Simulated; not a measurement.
A geometry optimisation was started from the structure below. SH3, start shape: T-shaped.

```xyz
4

S     -0.3416     0.0000     0.0000
H     -0.3416     0.0000     1.3662
H     -0.3416     0.0000    -1.3662
H      1.0247     0.0000     0.0000
```
Charge 0, spin multiplicity 2.

### Question
Does this structure survive relaxation with frozen-core CCSD(T)/def2-TZVP, unrestricted as run, and what comes out?

### Answer
After 6 energy evaluations the energy has fallen by 6.18 kcal/mol and the intended bonds are there, in a shape that is T-shaped. The end point (C2v): first-order saddle, 473i cm⁻¹. The lowest imaginary mode moves mainly H2, H3. The symmetry of the start probably held the run here.
Followed downhill from there, the structure relaxes by a further 0.67 kcal/mol and now the bonds are those of the previous point, in a shape that is T-shaped and slightly pyramidal (now against before: sorted bond angles differing by up to 21°). The end point (Cs): minimum.

Final geometry:
Distances (Å): S1–H2 1.498, S1–H3 1.498, S1–H4 1.336; angles (°): H2–S1–H3 158.0, H2–S1–H4 88.9, H3–S1–H4 88.9.

Another start of this set ends 8.35 kcal/mol lower at this level (H2S + H, closest contact H···H 4.06 Å; Cs). At the end point <S²> of the reference = 0.80. Bonds are judged by distance (1.2 times the sum of covalent radii, 1.32 for bridging hydrogen, 1.5 where pieces are held stiffly; atoms across a flat four-ring of two O, N, S or halogen bridges, and doubly bridged s-block atoms, are not joined).
